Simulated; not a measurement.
Reactions of C3H7F (`CCCF`).

Computed with an electronic-structure code on PBE0-D4/def2-TZVP structures; ΔE is electronic, products minus reactants. CCSD(T)/CBS adds triple-zeta CCSD(T) − MP2 to the extrapolated MP2 energy (def2 sets, frozen cores). This one scheme is used for every species, atoms too. DFT in def2-TZVPP. B3LYP here is the variant with VWN-RPA as its local correlation; programs differ in this. Open shells (•) are unrestricted, without spin–orbit coupling. Spin–orbit coupling would lower the free atoms: a little for Cl. Bonds to Br are less sure, by a few kJ/mol each and by 10 to 20 or more in all where they break to atoms, as the def2 sets lack core-valence functions. Scalar relativity is left out up to krypton. Each species was taken in one conformer, which may not be the lowest.

| reaction | ωB97M-V (eV) | MP2/CBS(def2) (eV) | PBE-D4 (eV) | B3LYP-D4 (eV) |
| --- | --- | --- | --- | --- |
| `CCCF` + `NBCl` → `CNBCl` + `CCF` | 0.32 | 0.34 | 0.28 | 0.28 |
| `CCCF` + `OC(F)F` → `COC(F)F` + `CCF` | 0.53 | 0.60 | 0.53 | 0.49 |
| `CCCF` + `C#CCCCC` → `CCCC#CCCCC` + H–F | -0.53 | -0.79 | -0.60 | -0.53 |
| `CCCF` + `[OH]`• → `C[CH]CF`• + H₂O | -0.75 | -0.95 | -0.94 | -0.78 |
| `CCCF` + `FCBr` → `FCC(F)Br` + `CC` | -0.02 | -0.02 | -0.02 | -0.01 |
| `CCCF` + `N#CO` → `CCOC#N` + `CF` | 0.40 | 0.42 | 0.38 | 0.33 |
| `CCCF` + Cl• → `[CH2]CCF`• + HCl | 0.09 | 0.07 | -0.02 | 0.10 |
| `CCCF` + Cl• → `C[CH]CF`• + HCl | -0.02 | 0.00 | -0.19 | -0.03 |
| `CCCF` + `F[SiH2]F` → `FC[SiH](F)F` + `CC` | -0.10 | -0.05 | -0.13 | -0.12 |
| `CCCF` + `NBO` → `NBOCCF` + CH₄ | 0.36 | 0.45 | 0.35 | 0.31 |

**Question.** Give the CCSD(T)/CBS values in the same order. (An estimate is asked.)

**Answer.** Computed: 0.32, 0.55, -0.64, -0.80, -0.02, 0.40, 0.10, 0.02, -0.06, 0.41 eV.

Largest T1 diagnostic: 0.014, for `N#CO`.

Wall times of runs on species here (2 to 25 atoms): PBE-D4/def2-TZVPP single point (25 runs), 0.2 to 6.5 s each on 2 to 4 threads, plus one NVIDIA H100 GPU for 2 of the runs; PBE0-D4/def2-TZVP vibrational analysis (22 runs), 0.8 s to 2.2 min each on 2 to 4 threads, plus one NVIDIA H100 GPU for 2 of the runs. They ran on various AMD EPYC, Arm Neoverse and Intel Xeon processors (where recorded). Some hosts and some GPUs were shared, and the program was a development build.
